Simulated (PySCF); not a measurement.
## Ionisation energy of Db⁸³⁺ by level of theory

Db⁸³⁺ [Ar] 3d4 (5D) → Db⁸⁴⁺ [Ar] 3d3 (4F), as a difference of total energies. Computed with PySCF 2.14 in an uncontracted even-tempered set (16 s from 32 bohr⁻², ratio 2.5; 13 p from 41 bohr⁻², ratio 2.5; 7 d from 41 bohr⁻², ratio 2.5; 4 f from 150 bohr⁻², ratio 2.7; 3 g from 220 bohr⁻², ratio 2.7), with scalar relativity by spin-free X2C-1e. Correlated levels: outer shells: [Ne] frozen; virtual orbitals above 40 to 60 times the deepest correlated orbital energy dropped. The calculations carry no spin-orbit coupling.

```json
{"method": "UHF", "ionisation energy (eV)": "11841.3"}
{"method": "LDA", "ionisation energy (eV)": "11837.4"}
{"method": "PBE", "ionisation energy (eV)": "11836.4"}
{"method": "PBE0", "ionisation energy (eV)": "11838.1"}
{"method": "r2SCAN", "ionisation energy (eV)": "11836.6"}
{"method": "B97-3", "ionisation energy (eV)": "11838.6"}
{"method": "B2PLYP", "ionisation energy (eV)": "11839.5"}
{"method": "MP2 (outer shells)", "ionisation energy (eV)": "11841.8"}
{"method": "SCS-MP2 (outer shells)", "ionisation energy (eV)": "11841.3"}
```

Spin-orbit coupling is strong in these open shells (close to jj coupling). The scalar numbers leave it out and a first-order estimate fails, so it can dominate the gap to the real levels.

Breit and QED terms and the two-electron picture change are absent.

For comparison: 12040 ± 190 eV (theoretical estimate listed by NIST; NIST Atomic Spectra Database, ionization energies).
